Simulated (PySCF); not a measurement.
Simulated characterisation data

No solvent, relativity neglected, one averaged value for each set of equivalent atoms, a single conformation. PBE0/pcSseg-1 with gauge-including orbitals; coordinates at the GFN2-xTB level; PySCF 2.14.

Referencing at the same level of theory: 1H (31.72 ppm) and 13C (186.93 ppm) vs TMS. Splittings of carbon signals by F and P are missing where no couplings were computed. Where no couplings were computed, multiplicities follow the n + 1 count of equivalent neighbours, and m marks all less simple cases (inequivalent or close neighbours, rings, F or P nearby). Shifts are as computed. Against solution values, carbons near 30 ppm lie about +3 ppm off and those near 130 ppm about +5 ppm. Of 1309 compounds with measured shifts, 239 miss one by over three times the rms of a fit or turn the order of signals round; such compounds aren't used in these exercises.

**1.** `CC(=O)[SiH2]O[SiH2][SiH2]F`, C₂H₉FO₂Si₃. 1H NMR (600 MHz, computed): δ 5.71 (m, 2H), 5.67 (m, 2H), 5.00 (s, 2H), 2.34 (s, 3H). 13C{1H} NMR (computed): δ 256.4, 37.5.

**2.** SMILES COCCC(=O)O[SiH2]F, C₄H₉FO₃Si. 1H NMR (600 MHz, computed): δ 5.25 (m, 2H), 3.59 (t, 2H), 3.58 (s, 3H), 2.84 (t, 2H). 13C{1H} NMR (computed): δ 177.6, 72.3, 61.6, 38.9.

Of two timed runs behind this (PBE0/pcSseg-1 NMR shielding; inputs of 17 to 18 atoms), the shorter needed 70 s of wall time and the longer 81 s, on one thread of Arm Neoverse N1. The hosts were shared with other jobs, which can slow a run.
